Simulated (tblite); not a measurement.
Compound: C7H10Ge.
Structure used (GFN2-xTB), in Å, numbered top down from 1:
```xyz
18
C7H10Ge angstrom
C      3.6488   -0.0931    0.0009
C      2.2687   -0.1509   -0.4337
C      1.1320   -0.1929   -0.8144
C     -0.2545   -0.2682   -1.2199
C     -0.9876   -1.2949   -0.3935
C     -2.0297   -0.9535    0.3447
C     -2.5249    0.4626    0.3750
Ge    -1.2957    1.4087   -0.8632
H      3.8820    0.9040    0.3743
H      4.3141   -0.3233   -0.8314
H      3.8189   -0.8161    0.7988
H     -0.2908   -0.5507   -2.2786
H     -0.6085   -2.3071   -0.4171
H     -2.5566   -1.6810    0.9480
H     -2.4895    0.8504    1.3950
H     -3.5685    0.5065    0.0579
H     -1.9742    1.9887   -2.0796
H     -0.4927    2.5173   -0.2394
```

Level: GFN2-xTB in tblite, geometry and Hessian alike; calculated harmonic values, unscaled, isolated species. Errors from tens to a few hundred cm⁻¹ against measured bands are possible. Modes of hydrogen on germanium can be 10 to 20 % off. The optimisation stopped once no atom felt more than 0.01 eV/Å.

Lowest wavenumbers of the output (negative numbers stand for imaginary wavenumbers):
```
mode    cm-1
  1     -25.2
  2      27.3
  3      75.6
  4     120.2
  5     232.1
  6     245.6
  7     307.7
  8     326.2
  9     340.1
 10     393.8
```

**Question.** Is this structure a minimum?

**Answer.** Not by this Hessian. 1 mode is imaginary beyond 20i (25i cm⁻¹), so at this level the point lies at or near a first-order saddle. The curvature is small, so loose convergence or finite differences may be the whole cause.

**Question.** Which atoms move in the imaginary mode?

**Answer.** 25i: H10 (methyl hydrogen) 33 %, H9 (methyl hydrogen) 33 %, H11 (methyl hydrogen) 33 %. These are shares of the mass-weighted motion.

**Question.** What is the remedy?

**Answer.** Step along that mode in both directions, optimise again with tighter thresholds and repeat the frequencies. The zero-point energy of this point (85.3 kcal/mol) counts the 47 real modes alone, and thermal corrections from it aren't those of a minimum.

Run time: the GFN2-xTB harmonic vibrations run behind this (18 atoms in its input) took 2.2 s of wall time on one thread of Intel Xeon at 2.5 GHz, with a peak memory of 0.18 GiB. The host was shared with other jobs.
